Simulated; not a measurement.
The numbers below are computed, except where a source is named.
Excited configurations of the dubnium ion Db3+: one electron is placed in a higher orbital outside [Rn] 5f14 6d1. The ground configuration is [Rn] 5f14 6d2. Level of theory: Dirac Kohn-Sham, PBE, spin-unpolarised, spherical densities, finite nucleus; open shells are shared between the two j in proportion to 2j + 1; Fermi nuclear charge, rms radius 5.96 fm (estimated from 0.836 A^(1/3) + 0.57 fm) (a radial shooting solver on a logarithmic mesh with Libxc functionals). Excitation = E - E(ground); binding = E(ion) - E, where the ion is the core of charge +4; n* = 4/sqrt(2 binding) in atomic units, and the quantum defect is n - n*. Eigenvalue and <r> are those of j = l + 1/2.

| outer orbital | excitation (eV) | binding (eV) | n* | quantum defect | eigenvalue (eV) | <r> (bohr) |
|---|---|---|---|---|---|---|
| 6f | 18.285 | 14.296 | 3.902 | 2.098 | -11.818 | 4.216 |
| 7s | -0.914 | 33.495 | 2.549 | 4.451 | -29.359 | 2.619 |
| 7p | 8.060 | 24.521 | 2.980 | 4.020 | -20.128 | 3.457 |
| 7d | 16.838 | 15.743 | 3.719 | 3.281 | -13.575 | 4.711 |
| 7f | 23.201 | 9.380 | 4.818 | 2.182 | -8.122 | 7.420 |

The Delta-SCF ionisation energy is 32.581 eV (NIST Atomic Spectra Database: 33 eV, theoretical). Self-interaction in the functional shifts the binding energies and quantum defects, so they are the method's values and not measured ones. Spin polarisation and multiplet splitting are left out, so open shells lie too high by an amount that depends on their filling. Sharing an open shell by 2j + 1 raises it above the true ground level by a part of the spin-orbit splitting, which enters the differences from NIST. A negative excitation energy means that this level of theory puts the configuration below the NIST ground configuration.

Beside tabulated values, note that spin-unpolarised runs miss the spin-polarisation part of the exchange energy of open shells.

Timing: 7 timed runs behind this took 0.23 to 0.25 s of wall time each (median 0.24 s), on one thread (processor not recorded).
